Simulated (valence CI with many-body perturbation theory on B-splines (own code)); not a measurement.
The numbers below are computed, except where a source is named.
Hyperfine factors and g values of Fm LIX

Level of theory: relativistic CI+MBPT: six valence electrons over a frozen Dirac-Fock core [Kr], a basis of 7 s, 7 p, 8 d, 6 f, 4 g, 1 h functions for each j, with the one-electron correlation potential Σ1 (screened to all orders), the two-electron term Σ2, the three-electron term Σ3, Breit, model QED; selected single and double excitations, second order for the rest, scaled by the run's own slope (own B-spline code, finite nucleus).

No measured spectrum was set against this ion. As an estimate, large intervals hold to a few tenths of a per cent, small ones and those within an open d or f shell to about a per cent. Among the levels kept, up to 690 cm⁻¹ of a level comes from second order outside the variational space, and about a tenth of that is noise between levels of different J, which matters for small intervals. The list stops below the first excitations out of the core. Only levels of the ground parity were solved; by the run's estimate the other parity begins above the list, which can be wrong where configurations are misplaced.

A/g_I is the dipole constant over the nuclear g factor μ/I (μ in nuclear magnetons, uniformly magnetised nucleus), B/Q the quadrupole constant per barn. Both hold the static response of the core; the bare values leave it out. Large factors of s and p1/2 electrons are usually good to 5 to 10 %; those of open d and f shells near neutrality can be off by tens of per cent, and small factors of p3/2, d and f electrons come from cancelling terms and can be off by a factor of two or in sign, in half-filled shells by more. B is blank for J = 1/2, where it vanishes, and for nearly pure S terms. Energies count from the lowest level. Levels with J = 0 are left out.

Levels are named by their leading jj configuration (3d3/2^4 stands for four electrons in 3d with j = 3/2), which in mixed levels can hold well under half, so a name can repeat and another be missing. Letters in brackets count levels of one name in rising energy.

```csv
Level,E (cm⁻¹),g,A/g_I (MHz),A/g_I bare,B/Q (MHz/b),B/Q bare
(4d3/2^4 4d5/2^2) J=4,0,1.213,31500,33100,60300,57900
(4d3/2^4 4d5/2^2) J=2,37086,1.226,31000,32700,-39700,-38100
(4d3/2^3 4d5/2^3) J=3 [a],667210,1.310,17800,20100,-4500,-4640
(4d3/2^3 4d5/2^3) J=4 [a],670190,1.187,32600,33900,60500,58800
(4d3/2^3 4d5/2^3) J=1 [a],690840,1.211,35000,36700,-20800,-19700
(4d3/2^3 4d5/2^3) J=5,710570,1.129,41300,42300,35600,34600
(4d3/2^3 4d5/2^3) J=6,713620,1.096,47100,47800,-70900,-68900
(4d3/2^3 4d5/2^3) J=2 [a],742620,1.007,57500,57500,-43200,-41300
(4d3/2^3 4d5/2^3) J=3 [b],751300,1.069,50400,50900,1670,1060
(4d3/2^3 4d5/2^3) J=1 [b],816370,1.285,14300,16200,44900,43200
(4d3/2^3 4d5/2^3) J=4 [b],819980,1.052,53100,53400,-63200,-61300
(4d3/2^3 4d5/2^3) J=3 [c],824270,1.056,52600,53000,-73700,-70800
(4d3/2^3 4d5/2^3) J=2 [b],824800,1.119,43100,43900,91000,87800
(4d3/2^2 4d5/2^4) J=2 [a],1360500,1.418,503,3560,-22100,-21300
(4d3/2^2 4d5/2^4) J=4 [a],1389900,1.107,43700,44500,21300,21200
(4d3/2^2 4d5/2^4) J=3 [a],1400100,1.202,30200,31700,-18500,-17800
(4d3/2^2 4d5/2^4) J=5,1412800,1.086,48200,48900,-44600,-42800
(4d3/2^2 4d5/2^4) J=6,1430800,1.052,52500,52900,-61200,-58700
(4d3/2^2 4d5/2^4) J=3 [b],1443500,0.993,60100,60000,-2190,-2070
(4d3/2^2 4d5/2^4) J=1,1445200,0.977,62500,62200,-18400,-17700
(4d3/2^2 4d5/2^4) J=4 [b],1461600,1.038,55500,55800,1850,1460
(4d3/2^2 4d5/2^4) J=2 [b],1466400,1.049,53300,53700,-42500,-41100
(4d3/2^2 4d5/2^4) J=2 [c],1523100,0.911,71900,71200,6790,6740
(4d3/2^2 4d5/2^4) J=4 [c],1546400,1.155,37100,38200,-76200,-73500
(4d3/2^2 4d5/2^4) J=2 [d],1621000,1.035,54200,54400,63300,61100
```

Run time: the run behind this took 18 min on one thread of Intel Xeon at 2.3 GHz. The host was shared with other jobs.
